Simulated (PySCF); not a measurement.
Species: AlMe2(OAc), C4H9AlO2.
Cartesian coordinates in Å at the PBE0-D3(BJ)/def2-SVP level; atoms count from 1:
```
atom  x, y, z in Å
Al1    0.686   -0.021    0.477
C2     0.405   -0.053    2.406
H3    -0.662   -0.002    2.679
H4     0.913    0.790    2.902
H5     0.814   -0.975    2.853
C6     2.419   -0.002   -0.418
H7     2.332   -0.124   -1.509
H8     3.080   -0.803   -0.047
H9     2.946    0.951   -0.237
O10   -0.614    1.086   -0.440
C11   -1.168    0.017   -0.844
C12   -2.399    0.040   -1.681
O13   -0.633   -1.073   -0.474
H14   -2.439    0.961   -2.275
H15   -3.270    0.026   -1.008
H16   -2.444   -0.852   -2.317
```

Lines to be assigned: C 1s: 289.44 (area 2), 291.74 (area 1), 294.88 (area 1) eV; O 1s: 538.52 eV; Al 1s: 1566.43 eV.

Theory: PySCF 2.14.0, delta-SCF UKS SCAN, pcX-2 on the ionised atom, pcseg-1 elsewhere, spin-free X2C. Isolated species at its PBE0-D3(BJ)/def2-SVP geometry (one conformer only).

(1) Which carbon gives which C 1s line?

## Answers

(1) 289.44 eV: C2/C6 (carbon bonded to Al and 3 H); 291.74 eV: C12 (carbon bonded to C and 3 H); 294.88 eV: C11 (carbon bonded to C and 2 O). Lowest listed C 1s: C2/C6, bonded to 3 H and Al. Highest, 5.44 eV above it: C11, bonded to 2 O and C.

Bonded neighbours of each site: Al1: 2 O and 2 C; C2/C6: 3 H and Al; O10/O13: C and Al; C11: 2 O and C; C12: C and 3 H.

Q: What is the C 1s shift of C12 against C2/C6?

A: 291.74 − 289.44 = +2.30 eV, or +222 kJ/mol.

Topologically equivalent atoms share the value of their first member; where this conformer doesn't relate them by symmetry, their own values could differ. The unrestricted hole states depart most from a pure doublet (⟨S²⟩ = 0.75; over 0.85 named) for C 1s of C11 (0.98), which makes this value less certain.

Time: 53 s of wall time; peak memory 0.67 GiB. Hardware: Intel Xeon Platinum 8488C, one thread, shared host with 96 logical CPUs at a one-minute load of 38.
